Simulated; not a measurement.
Reactions of CH4BNO (`BC(N)=O`).

Gas-phase electronic energies from the program, PBE0-D4/def2-TZVP geometries. CCSD(T)/CBS adds triple-zeta CCSD(T) − MP2 to the extrapolated MP2 energy (def2 sets, frozen cores). This one scheme is used for every species. Functionals use def2-TZVPP. For Ge, Se outer-core shells are correlated without core-valence functions, which leaves a few kJ/mol of doubt a bond. Scalar relativity is left out up to krypton. One conformer a species, not always the lowest. Close contacts that the SMILES don't draw, and that count in the energies: O···B 1.68 Å in `BC(N)=O`.

| reaction | CCSD(T)/CBS(def2) (eV) |
| --- | --- |
| `BC(N)=O` + `N[SiH2][SiH3]` → `BN[SiH2][SiH3]` + `NC=O` | -1.33 |
| `BC(N)=O` + `[OH][GeH3]` → `N[C](=O)[GeH2][OH]` + BH₃ | 0.30 |
| `BC(N)=O` + CH₃OH → `BOC` + `NC=O` | ? |
| `BC(N)=O` + `O[SiH2]S` → `BO[SiH2]S` + `NC=O` | ? |
| `BC(N)=O` + `Cl[SiH2][SeH]` → `B[Se][SiH2]Cl` + `NC=O` | -0.84 |
| `BC(N)=O` + `COC(N)[SiH3]` → `BC([SiH3])OC` + `NC(N)=O` | -0.64 |
| `BC(N)=O` + CH₃NH₂ → `CNC(N)=O` + BH₃ | -0.02 |
| `BC(N)=O` + `[CH3][GeH2][Cl]` → `B[CH2][GeH2][Cl]` + `NC=O` | -0.05 |
| `BC(N)=O` + H₂ → `BC=O` + NH₃ | 0.40 |
| `BC(N)=O` + `CN[SiH2][SiH3]` → `BN(C)[SiH2][SiH3]` + `NC=O` | ? |

Fill in the missing values. (An estimate is asked.)

Computed: `BC(N)=O` + CH₃OH → `BOC` + `NC=O`: -1.43 eV; `BC(N)=O` + `O[SiH2]S` → `BO[SiH2]S` + `NC=O`: -1.25 eV; `BC(N)=O` + `CN[SiH2][SiH3]` → `BN(C)[SiH2][SiH3]` + `NC=O`: -1.46 eV.

Largest T1 diagnostic: 0.021, for `BC=O`.

Wall times of runs on species here (2 to 15 atoms): PBE0-D4/def2-TZVPP single point (25 runs), 0.05 to 7.5 s each; PBE0-D4/def2-TZVP vibrational analysis (20 runs), 0.15 s to 11 min each. They ran on 2 to 4 threads of various AMD EPYC, Arm Neoverse and Intel Xeon processors (where recorded). Some hosts were shared with other jobs. The program was a development build.
